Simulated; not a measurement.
Ideal-gas functions of BGaH₅ISi, SMILES `[GaH2][BH][SiH2]I` at 500 K and 1 bar, from a frequency run at PBE0-D4/def2-TZVP.

Molar mass 240.57 g/mol, point group C1 (symmetry number 1), electronic degeneracy 1, moments of inertia 162.919, 702.094, 832.657 u Å². Harmonic wavenumbers (cm⁻¹, unscaled): 68, 95, 123, 188, 304, 397, 434, 501, 527, 626, 664, 718, 758, 766, 861, 963, 1922, 1943, 2231, 2248, 2617.

Use S(trans) = R[1.5 ln M + 2.5 ln T − 1.1517]; rotational temperatures θ = 24.2544 K / I; S(rot) = R[ln(√π/σ · √(T³/θAθBθC)) + 1.5]; for each mode x = 1.438777 ν̃/T, S = R[x/(eˣ − 1) − ln(1 − e⁻ˣ)] and H = RT x/(eˣ − 1); 1 cm⁻¹ = 0.0119627 kJ/mol; R = 8.31446 J/(mol·K).

**Question.** By hand: the entropy, in J/(mol·K).

**Answer.** Translation 188.0. Rotation: θ = 0.1489, 0.0345, 0.0291 K, giving 131.4. Vibration, mode by mode: 21.89, 19.12, 16.99, 13.52, 9.69, 7.65, 6.99, 5.96, 5.61, 4.46, 4.09, 3.62, 3.30, 3.25, 2.62, 2.08, 0.22, 0.21, 0.10, 0.10, 0.04, in all 131.5. Electronic 0.0. Sum 450.9 J/(mol·K).

**Question.** By hand: H − E and G − E in kJ/mol, counted from the electronic energy.

**Answer.** Zero-point energy ½ × 18954 × 0.0119627 = 113.4; thermal vibration 32.9; translation, rotation and pV give 4 RT = 16.6. H − E = 162.9 kJ/mol, and G − E = 162.9 − 500 × 450.9/1000 = -62.5 kJ/mol.

Vibration gives 29 % of the entropy, 58.0 J/(mol·K) of it from the modes under 150 cm⁻¹: soft modes count most, and the harmonic formula is weakest for them. The sum counts one conformer and one mirror image; others add a mixing term.

Wall-clock times of runs on this molecule (9 atoms): PBE0-D4/def2-TZVP relaxation, 78 s; PBE0-D4/def2-TZVP vibrational analysis, 2.9 min. They ran on 4 threads of Arm Neoverse V2. The hosts were shared with other jobs. The program was a development build.
